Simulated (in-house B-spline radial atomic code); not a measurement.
Orbital energies and mean radii along the 103-electron series, configuration [Rn] 5f14 6d3. The effective charge is n√(-2ε), a non-relativistic measure. Computed with a radial B-spline atomic code at the basis-set limit: Dirac-Hartree-Fock, average of the configuration, finite nuclei.

For ions that NIST doesn't list, the configuration is carried over from the isoelectronic series.

| ion | Z | energy of 6d3/2 (Eh) | mean radius of 6d3/2 (bohr) | energy of 5d5/2 (Eh) | mean radius of 5d5/2 (bohr) | energy of 6s1/2 (Eh) | mean radius of 6s1/2 (bohr) | effective charge of 6d3/2 |
| --- | --- | --- | --- | --- | --- | --- | --- | --- |
| Sg3+ | 106 | -1.2713 | 1.9217 | -8.8047 | 0.67671 | -4.8925 | 1.0958 | 9.5673 |
| Bh4+ | 107 | ? | ? | ? | ? | ? | ? | ? |
| Hs5+ | 108 | ? | ? | ? | ? | ? | ? | ? |
| Mt6+ | 109 | ? | ? | ? | ? | ? | ? | ? |
| Ds7+ | 110 | -3.5821 | 1.4816 | -13.103 | 0.62672 | -8.3842 | 0.97655 | 16.06 |
| Rg8+ | 111 | -4.2631 | 1.4136 | -14.319 | 0.61522 | -9.3899 | 0.95 | 17.52 |
| Cn9+ | 112 | -4.982 | 1.354 | -15.586 | 0.60409 | -10.445 | 0.92469 | 18.939 |
| Fl11+ | 114 | -6.5295 | 1.2532 | -18.268 | 0.58292 | -12.705 | 0.87745 | 21.682 |
| Mc12+ | 115 | -7.3566 | 1.2099 | -19.681 | 0.57285 | -13.909 | 0.85536 | 23.015 |
| Lv13+ | 116 | -8.2185 | 1.1703 | -21.141 | 0.56312 | -15.162 | 0.83422 | 24.326 |
| Ts14+ | 117 | -9.1147 | 1.1339 | -22.647 | 0.5537 | -16.466 | 0.81395 | 25.618 |
| Og15+ | 118 | -10.045 | 1.1002 | -24.199 | 0.54459 | -17.819 | 0.79449 | 26.893 |

Q: Fill in the row of Bh4+.

A: energy of 6d3/2 (Eh): -1.7818; mean radius of 6d3/2 (bohr): 1.7706; energy of 5d5/2 (Eh): -9.787; mean radius of 5d5/2 (bohr): 0.66361; energy of 6s1/2 (Eh): -5.6805; mean radius of 6s1/2 (bohr): 1.064; effective charge of 6d3/2: 11.326.

Q: Fill in the row of Hs5+.

A: energy of 6d3/2 (Eh): -2.3393; mean radius of 6d3/2 (bohr): 1.6546; energy of 5d5/2 (Eh): -10.834; mean radius of 5d5/2 (bohr): 0.65092; energy of 6s1/2 (Eh): -6.5279; mean radius of 6s1/2 (bohr): 1.0335; effective charge of 6d3/2: 12.978.

Q: Fill in the row of Mt6+.

A: energy of 6d3/2 (Eh): -2.9402; mean radius of 6d3/2 (bohr): 1.5606; energy of 5d5/2 (Eh): -11.941; mean radius of 5d5/2 (bohr): 0.63862; energy of 6s1/2 (Eh): -7.4298; mean radius of 6s1/2 (bohr): 1.0044; effective charge of 6d3/2: 14.55.

Q: How does the screening of 6d3/2 change?

A: Z less the effective charge goes from 96.43 at Z = 106 to 91.11 at Z = 118.

Timing: 12 timed runs behind this needed 1.2 to 3 s of wall time each (median 1.7 s), on one thread (processor not recorded).
